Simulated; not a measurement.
Values are calculated unless marked as measured or tabulated.
Q: The mean radii <r> (bohr) of the occupied orbitals of an atom or ion are listed with their occupations. Code: a radial shooting solver on a logarithmic mesh with Libxc functionals. Model: Dirac Kohn-Sham, Slater X-alpha with alpha = 0.881, spin-unpolarised, spherical densities, finite nucleus; Fermi nuclear charge, rms radius of each element as measured or else 0.836 A^(1/3) + 0.57 fm.

orbital     occ.      <r>
1s1/2          2  0.01528
2s1/2          2  0.06350
2p1/2          2  0.05184
2p3/2          4  0.06114
3s1/2          2   0.1650
3p1/2          2   0.1555
3p3/2          4   0.1723
3d3/2          4   0.1492
3d5/2          6   0.1543
4s1/2          2   0.3619
4p1/2          2   0.3615
4p3/2          4   0.3964
4d3/2          4   0.3974
4d5/2          6   0.4083
4f5/2          6   0.4102
4f7/2          8   0.4160
5s1/2          2   0.7832
5p1/2          2   0.8264
5p3/2          4   0.9111
5d3/2          4    1.081
5d5/2          6    1.117
6s1/2          2    1.883
6p1/2    1.33333    2.197
6p3/2    2.66667    2.475

Name the element and its charge. Open shells, if any, are shared by 2j + 1.

A: Z = 85, astatine, charge +1: At+ in [Hg] 6p4. The 1s radius gives Z: for a bare nucleus <r> = (2 gamma + 1)/(2Z) with gamma = sqrt(1 - (Z/c)^2), 0.01511 bohr for Z = 85, and screening makes it slightly larger (0.01528 here). The occupations add up to 84, and the charge is Z minus that.

Cost: the run behind this needed 0.18 s (wall time) on one thread (processor not recorded).
